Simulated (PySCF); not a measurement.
Species: C₄H₉NO₂.
Structure used (PBE0-D3(BJ)/def2-SVP), in Å, numbered top down from 1:
```xyz
16
C4H9NO2 angstrom
C     -0.8066   -0.9004   -1.1608
C     -0.0061   -0.2471   -0.0398
C      1.1360    0.5993   -0.5896
C      0.4777   -1.2611    0.9787
N     -0.9674    0.7320    0.6520
O     -1.2054    0.5719    1.8245
O     -1.4273    1.6120   -0.0383
H     -0.1526   -1.5785   -1.7278
H     -1.6438   -1.4891   -0.7566
H     -1.2066   -0.1393   -1.8436
H      0.7537    1.3665   -1.2756
H      1.6874    1.0943    0.2239
H      1.8380   -0.0479   -1.1350
H      1.1520   -1.9711    0.4775
H     -0.3594   -1.8214    1.4153
H      1.0262   -0.7765    1.7975
```

Linear response at B3LYP/def2-SVPD (PySCF, frozen core in the response, non-relativistic).

Static isotropic polarisability: 66.50 au (9.85 Å³), principal values 60.1, 68.1, 71.3 au.

Question: What is the polarisability at 1064 nm and at the sodium D line?

Answer: 66.96 au at 1064 nm (+0.7 %), 68.03 au at 589.3 nm (+2.3 %). The rise at 589.3 nm is 3.35 times that at 1064 nm; a pure ω² law gives 3.26. The lowest singlet lies at 287 nm, shorter than both wavelengths.

Question: What is the isotropic C6 coefficient between two such molecules, C6 = (3/π)∫α(iω)² dω?

Answer: 2027 au (Eh·bohr⁶) by a ten-point quadrature over imaginary frequencies, which is 1210 eV·Å⁶ or 117 J·nm⁶/mol.

Question: Which effective excitation energy ω̄ makes London's formula C6 = (3/4)α²ω̄ exact here?

Answer: ω̄ = 4·C6/(3α²) = 0.611 Eh = 16.6 eV. A one-pole form α(ω) = α/(1 − ω²/ω̄²) fitted to the 1064 nm value gives 14.1 eV.

Question: What does −C6/R⁶ come to at R = 12 Å between centres?

Answer: -39 J/mol. This is the leading, orientation-averaged term; C8 and higher terms are left out.

Question: The lowest 6 singlets have (eV, f): 4.31, 0.000; 4.59, 0.000; 6.88, 0.012; 6.89, 0.041; 7.15, 0.095; 7.58, 0.002. What share of the static polarisability do they carry in the sum over states α = Σ f/ω²?

Answer: 2.24 au, 3.4 % of α; the largest term, 1.37 au, is that of the state at 7.15 eV. Their oscillator strengths add up to 0.15. Higher states carry the rest.

Question: How anisotropic is the static polarisability, by Δα² = ½[(α1 − α2)² + (α2 − α3)² + (α3 − α1)²]?

Answer: Δα = 10.0 au, or 0.15 of the isotropic value.

Question: What molar refraction at the D line follows from R = (4π/3)·N_A·α′, with α′ the polarisability volume?

Answer: α′ = 10.08 Å³ gives R = 25.43 cm³/mol, for isolated, non-vibrating species.

Question: What n − 1 at the D line would an ideal gas of it have at 273.15 K and 1 atm (2.6868 × 10¹⁹ cm⁻³), by n − 1 = 2π·N·α′?

Answer: 17.02 × 10⁻⁴, a formal value whether or not that pressure can be reached.

Hardware: an Intel Xeon Platinum 8559C with one thread, no GPU (shared host). Cost: 32 s of wall time, 0.97 GiB resident at most. This is the whole response run at B3LYP/def2-SVPD, SCF included.
